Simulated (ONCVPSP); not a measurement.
**Plane-wave convergence, ONCV potential for P**

```
Element                 : P (Z = 15)
Generator               : ONCVPSP 4.0.1
Type                    : optimised norm-conserving Vanderbilt (ONCV)
Functional              : PBEsol
Relativity              : scalar-relativistic
Frozen core             : [Ne]
Valence charge          : 5
Reference configuration : 3s1 3p4
Partial waves           : 3s: rc 1.20 bohr, ncon 3, nbas 7, qcut 5.3 1/bohr, 2 projectors, debl 2.1 Ha; 3p: rc 1.75 bohr, ncon 3, nbas 7, qcut 3.9 1/bohr, 1 projector; d scattering state at 0.03 Ha: rc 1.55 bohr, ncon 4, nbas 8, qcut 6.8 1/bohr, 2 projectors, debl 0.7 Ha
Local potential         : polynomial inside 0.95 bohr (lpopt 5, dvloc0 0 Ha)
Core correction         : Teter function, fcfact 4.25, rcfact 1.8
```

Q: For each optimised wave give the share of its norm inside rc, the residual kinetic energy above qcut (Ha) and the cutoffs (Ha) for errors of 10, 1, 0.1 and 0.01 mHa per electron.

A:

| wave | norm inside rc | residual KE | 10 mHa | 1 mHa | 0.1 mHa | 0.01 mHa |
| --- | --- | --- | --- | --- | --- | --- |
| 3s | 0.152 | 9.2e-04 | 6.8 | 11.8 | 93.8 | 182.5 |
| s projector 2 | 0.123 | 9.4e-03 | 13.9 | 59.3 | 156.9 | 187.0 |
| 3p | 0.315 | 1.4e-04 | 3.1 | 4.5 | 9.7 | 50.8 |
| d projector 1 | 0.001 | 5.4e-07 | 0.1 | 2.5 | 8.9 | 15.9 |
| d projector 2 | 0.153 | 2.2e-04 | 13.3 | 19.6 | 25.1 | 56.8 |

The occupied waves need 12 Ha and 94 Ha for 1 and 0.1 mHa. Rows with under 1 % of the norm inside rc give no meaningful cutoff. The cutoffs count occupied waves only; projector 2 of the s channel, the hardest unoccupied one, needs 59 Ha at the loose tolerance. Note: ghosts flagged at negative energy: s at -178.4 eV; no localised positive-energy state flagged. A true bound ghost makes a file unfit for plane-wave use.

Time and hardware: the ONCVPSP run behind this took 3.3 s of wall time on one thread (processor not recorded).
